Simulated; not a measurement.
Fe+, configuration [Ar] 3d6 4s1 (the NIST ground configuration). Method: non-relativistic Kohn-Sham, r2SCAN, spin-polarised, spherical densities, point nucleus; open shells are filled with parallel spins first; meta-GGA in the generalised Kohn-Sham scheme; computed with a radial shooting solver on a logarithmic mesh with Libxc functionals.

Radial electron density D(r) = 4 pi r^2 rho(r):

```
   r/bohr * D(r) (the largest magnitude, 34.8, reaches the edge; | marks zero)
 0.003334 | *
 0.004342 |   *
 0.005699 |     *
  0.00748 |        *
 0.009818 |             *
  0.01289 |                   *
  0.01678 |                           *
  0.02203 |                                    *
  0.02891 |                                            *
  0.03795 |                                                *
  0.04981 |                                               *
  0.06538 |                                          *
  0.08514 |                                      *
   0.1117 |                                        *
   0.1467 |                                                 *
   0.1925 |                                                      *
   0.2527 |                                             *
   0.3291 |                            *
   0.4319 |                   *
   0.5669 |                       *
   0.7442 |                         *
   0.9768 |                  *
    1.272 |         *
    1.669 |   *
    2.191 | *
    2.876 |*
    3.775 *
    4.916 *
    6.453 *
     8.47 *
```

D(r) has 3 maxima, at r = 0.0414, 0.188, 0.698 bohr, and minima at 0.0900, 0.446 bohr, inside which lie 2.12, 10.69 electrons.

Cost: the calculation behind this needed 0.13 s of wall time on one thread (processor not recorded).
